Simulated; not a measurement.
Lr31+, 72 electrons, occupied as [Kr] 4d10 4f14 5s1 5p6 5d4 5f1 (not the ground configuration).

All-electron calculation, scalar-relativistic Kohn-Sham, PW91, spin-polarised, spherical densities, point nucleus; open shells are filled with parallel spins first (spin-orbit coupling, left out, can overturn this in heavy ions). Program: a radial shooting solver on a logarithmic mesh with Libxc functionals.

Energy parts (hartree):
part                       energy
total                 -37119.8666
kinetic                46610.5067
electron-nucleus      -94160.3664
Hartree                10976.3735
exchange-correlation    -546.3803

Orbitals (lengths in bohr, moments of r in powers of bohr; <r^-3> diverges for s and p1/2):
| orbital | occ. | eigenvalue (hartree) | <r^-3> | <r^4> |
|---|---|---|---|---|
| 1s up | 1 | -5707.288 | - | 1.031e-07 |
| 1s down | 1 | -5707.264 | - | 1.031e-07 |
| 2s up | 1 | -1144.457 | - | 0.00001329 |
| 2s down | 1 | -1144.387 | - | 0.00001329 |
| 2p up | 3 | -910.2504 | 78300 | 0.00001403 |
| 2p down | 3 | -910.1863 | 78300 | 0.00001403 |
| 3s up | 1 | -323.9979 | - | 0.0004674 |
| 3s down | 1 | -323.9444 | - | 0.0004673 |
| 3p up | 3 | -260.6525 | 19930 | 0.0006225 |
| 3p down | 3 | -260.5964 | 19930 | 0.0006223 |
| 3d up | 5 | -215.9615 | 1962 | 0.0004892 |
| 3d down | 5 | -215.8922 | 1961 | 0.0004891 |
| 4s up | 1 | -111.6640 | - | 0.008784 |
| 4s down | 1 | -111.5824 | - | 0.008775 |
| 4p up | 3 | -90.95409 | 5644 | 0.01304 |
| 4p down | 3 | -90.87448 | 5644 | 0.01299 |
| 4d up | 5 | -73.83199 | 520.8 | 0.01559 |
| 4d down | 5 | -73.73743 | 521.3 | 0.01549 |
| 4f up | 7 | -57.00418 | 122.5 | 0.01447 |
| 4f down | 7 | -56.90386 | 122.8 | 0.01431 |
| 5s up | 1 | -49.51844 | - | 0.1146 |
| 5s down | 0 | -49.14592 | - | 0.1139 |
| 5p up | 3 | -42.15765 | 1778 | 0.1733 |
| 5p down | 3 | -41.74449 | 1788 | 0.1733 |
| 5d up | 4 | -35.43458 | 159.7 | 0.2412 |
| 5d down | 0 | -35.01979 | 159.6 | 0.2433 |
| 5f up | 1 | -28.81781 | 34.64 | 0.3293 |
| 5f down | 0 | -28.42554 | 34.46 | 0.3352 |

The highest occupied level is 5f up at -784.17 eV. The configuration is held as typed, so some empty levels lie below it. Spin moment in Bohr magnetons: 6. The density falls to 0.001 e/bohr^3 at r = 1.45 bohr.

Time and hardware: the calculation behind this took 0.44 s of wall time on one thread (processor not recorded).
